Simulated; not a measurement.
Geometry optimisation, UKS PBE-D4/STO-3G.

The input (input.yaml):

```yaml
crystal:
  periodic: [false, false, false]
  atoms:
    - { symbol: C, position_ang: [-1.8406, 0.1877, -0.2323] }
    - { symbol: C, position_ang: [-0.6623, -0.2528, 0.5243] }
    - { symbol: O, position_ang: [-0.9018, 0.0023, 1.8768] }
    - { symbol: F, position_ang: [-0.4542, -1.6098, 0.3186] }
    - { symbol: C, position_ang: [0.5962, 0.5135, 0.0313] }
    - { symbol: B, position_ang: [1.9776, -0.1213, 0.4527] }
    - { symbol: Si, position_ang: [1.3613, -0.018, -1.4825] }
    - { symbol: H, position_ang: [-1.7387, 0.0392, -1.3357] }
    - { symbol: H, position_ang: [-2.7905, -0.279, 0.1649] }
    - { symbol: H, position_ang: [-2.0315, 1.3264, -0.0771] }
    - { symbol: H, position_ang: [-0.2026, -0.525, 2.4126] }
    - { symbol: H, position_ang: [0.591, 1.6286, 0.2178] }
    - { symbol: H, position_ang: [2.7259, -0.4249, 1.2507] }
    - { symbol: H, position_ang: [2.2355, 0.9001, -2.1597] }
    - { symbol: H, position_ang: [1.1129, -1.4177, -1.9331] }
magnetization:
  spin_polarized: true
basis:
  gaussian: { orbitals: STO-3G }
hamiltonian:
  xc: pbe
  dispersion: d4
relax:
  f_tol: 0.02
  max_steps: 40
```

Command:

```bash
$ dft run input.yaml --threads 1 --pin off --max-ram 2048MiB --backend cpu --events-out ev --progress --plain --runs-dir out
```

**Question.** Where does it end, and by what steps?

**Answer.** The run converged. Limits of this set-up: minimal basis. After 17 steps the energy has fallen by 1.521 eV; H15 moved furthest, 0.91 Å.

| step | energy less start (eV) | largest force component (eV/Å) | accepted |
| --- | --- | --- | --- |
| 0 | 0.0000 | 4.732 | yes |
| 1 | -1.2321 | 1.325 | yes |
| 2 | -1.3467 | 1.574 | yes |
| 3 | -1.3960 | 0.700 | yes |
| 4 | -1.4234 | 0.124 | yes |
| 5 | -1.4260 | 0.064 | yes |
| 6 | -1.4285 | 0.075 | yes |
| 7 | -1.4398 | 0.222 | yes |
| 8 | -1.4411 | 0.445 | yes |
| 9 | -1.4628 | 0.646 | yes |
| 10 | -1.4894 | 0.673 | yes |
| 11 | -1.5050 | 0.522 | yes |
| 12 | -1.4994 | 0.285 | no |
| 13 | -1.5163 | 0.052 | yes |
| 14 | -1.5184 | 0.116 | yes |
| 15 | -1.5206 | 0.050 | yes |
| 16 | -1.5208 | 0.063 | yes |
| 17 | -1.5210 | 0.012 | yes |

```xyz
15
Properties=species:S:1:pos:R:3
C -2.013 0.298 -0.118
C -0.725 -0.288 0.588
O -0.895 0.005 2.022
F -0.664 -1.694 0.384
C 0.610 0.362 0.027
B 1.975 -0.069 0.480
Si 2.005 -0.067 -1.390
H -1.972 0.101 -1.206
H -2.920 -0.177 0.300
H -2.070 1.389 0.049
H 0.050 -0.236 2.379
H 0.410 1.373 -0.371
H 2.299 -0.833 1.312
H 1.900 1.091 -2.264
H 1.988 -1.306 -2.162
```

Time of the run: 100 s on 1 thread of Arm Neoverse V2, with other jobs on the host, peak memory 0.21 GiB.
